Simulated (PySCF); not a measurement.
Screening by computed properties: pick the candidate that meets the target.

Species are written as SMILES; each is one conformer at its optimised geometry, gas phase, non-relativistic unless stated; the electronic structure was computed with PySCF and density fitting.

Dipoles, sizes and rotational constants follow the conformer. The torsions of the flexible species, by atom-mapped SMILES:
- `[SH:1][c:2]1[cH:3][cH:4][s:5][cH:6]1`: H–S1–C2–C3 60°
- `[CH3:1][CH2:2][NH:3][CH3:4]`: C1–C2–N3–C4 180°
- `[C-:1]#[N+:2][CH2:3][CH2:4][CH3:5]`: N2–C3–C4–C5 -61°

**Question.** Wanted: dipole moment between 0.8 D and 2 D (PBE0/pcSseg-1) and HOMO energy below -6.64 eV (PBE0/pcSseg-1), at PBE0-D3(BJ)/def2-SVP geometries. Which candidate meets both?
A. `c1ccc(c(c1)Cl)F` (C6H4ClF)
B. `CCNC` (C3H9N)
C. `[C-]#[N+]CCC` (C4H7N)
D. `c1(ccsc1)S` (C4H4S2)
E. `CC1=CC=CS1` (C5H6S)

**Answer.** D. Computed values:
```
                  species  dipole moment  HOMO energy
       CC1=CC=CS1 (C5H6S)         0.69 D     -6.58 eV
             CCNC (C3H9N)         0.92 D     -6.26 eV
      c1(ccsc1)S (C4H4S2)         1.37 D     -6.71 eV
c1ccc(c(c1)Cl)F (C6H4ClF)         2.50 D     -7.30 eV
     [C-]#[N+]CCC (C4H7N)         3.82 D     -8.58 eV
```

**Question.** Wanted: smallest rotational constant between 1.6 GHz and 2.8 GHz (PBE0-D3(BJ)/def2-SVP) and HOMO–LUMO gap above 8.4 eV (PBE0/pcSseg-1), at PBE0-D3(BJ)/def2-SVP geometries. Which candidate meets both?
A. `[C-]#[N+]CCC` (C4H7N)
B. `C#CC(C)(C)C` (C6H10)
C. `Sc1ccsc1` (C4H4S2)
D. `CC1=CC=CS1` (C5H6S)
E. `c1(F)ccccc1Cl` (C6H4ClF)
F. `CS(C)=O` (C2H6OS)
G. `CCNC` (C3H9N)

**Answer.** B. Computed values:
```csv
species,smallest rotational constant,HOMO–LUMO gap
c1(F)ccccc1Cl (C6H4ClF),1.014 GHz,6.45 eV
Sc1ccsc1 (C4H4S2),1.243 GHz,6.04 eV
CC1=CC=CS1 (C5H6S),1.986 GHz,6.25 eV
C#CC(C)(C)C (C6H10),2.686 GHz,9.00 eV
[C-]#[N+]CCC (C4H7N),2.853 GHz,9.25 eV
CCNC (C3H9N),3.690 GHz,7.82 eV
CS(C)=O (C2H6OS),4.176 GHz,7.66 eV
```

Wall times with 10 to 16 atoms in the input: PBE0/pcSseg-1 NMR shielding (7 runs), 5.7 to 20 s each; PBE0-D3(BJ)/def2-SVP geometry optimisation (7 runs), 9.7 to 70 s each. They ran on one thread of Intel Xeon at 2.3 GHz (where recorded). The times give a sense of scale, and aren't a controlled comparison. Some hosts were shared with other jobs, which can slow a run.
